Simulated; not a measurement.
The same path of C₂H₅BOS (10 atoms, charge 0, multiplicity 1) was run twice with different band settings. Lost on the way: O1–C2, C2–H7. Made: O1–H7.

Theory: RKS PBE0-D4/def2-SVP.

Relaxed end points:

```xyz
10
Properties=species:S:1:pos:R:3
O -1.620 0.843 0.331
C -0.679 0.094 -0.326
C 0.322 -0.585 0.606
B 1.571 -0.036 -0.179
S 0.671 1.052 -1.271
H -2.254 1.192 -0.306
H -1.124 -0.598 -1.063
H 0.256 -0.109 1.600
H 0.182 -1.669 0.748
H 2.757 -0.236 -0.137
```

```xyz
10
Properties=species:S:1:pos:R:3
O -2.470 0.843 -0.151
C -0.002 0.071 -0.688
C 0.582 -0.647 0.496
B 1.914 0.009 -0.001
S 1.100 1.413 -0.793
H -1.879 0.480 -0.840
H -2.802 0.044 0.274
H 0.242 -0.117 1.399
H 0.396 -1.727 0.586
H 3.003 -0.421 -0.278
```

Common settings: movable images 5; climbing image yes; optimiser quadratic models (default); start path through a guess of the saddle point; force threshold 0.05 eV/Å; iteration limit 60; end points relaxed.

| run | spring |
| --- | --- |
| 1 | 5.0 eV/Å² |
| 2 | 2.0 to 10.0 eV/Å², energy-weighted |

(1) What does each run give, and how far can it be trusted?

Results:

(1) Run 1: converged after 19 iterations, highest image 3.560 eV above the first end. The profile has 2 maxima (images 2, 5) with wells between them (image 3): this band takes more than one step, which may be the mechanism or a detour left from its start path. A structure lower than the last end lies on the path between it and the top, so the climb from that side starts below the end, which may itself be a saddle point or a shallow side well. Neighbouring images differ by up to 2.2 eV, so the band resolves the path poorly. A vibrational analysis at the climbing image gives one clearly imaginary mode, 1125i cm⁻¹: a first-order saddle point.
Run 2: converged after 16 iterations, highest image 3.560 eV above the first end. The profile has 2 maxima (images 2, 5) with wells between them (image 4): this band takes more than one step, which may be the mechanism or a detour left from its start path. A structure lower than the last end lies on the path between it and the top, so the climb from that side starts below the end, which may itself be a saddle point or a shallow side well. Neighbouring images differ by up to 3.2 eV, so the band resolves the path poorly. Another band between the same ends (5 images) ends at a top of the same energy, where a vibrational analysis finds 1 clearly imaginary mode.
The orbitals stay closed-shell, which can raise the energy where a bond breaks towards radicals; this wasn't checked here.

Wall-clock times: PBE0-D4/def2-SVP relaxation (2 runs, 10 atoms), 23 to 51 s each; PBE0-D4/def2-SVP vibrational analysis, 76 s; PBE0-D4/def2-SVP path search (2 runs, 10 atoms), 2.7 to 3.2 min each. They ran on 2 threads of Arm Neoverse V2. Launch command: `dft run input.yaml --threads 2 --pin off --max-ram 3072MiB --backend cpu --events-out ev --progress --plain --runs-dir out`. This isn't a like-for-like benchmark. The hosts were shared, so the times are rough. The program was a development build.
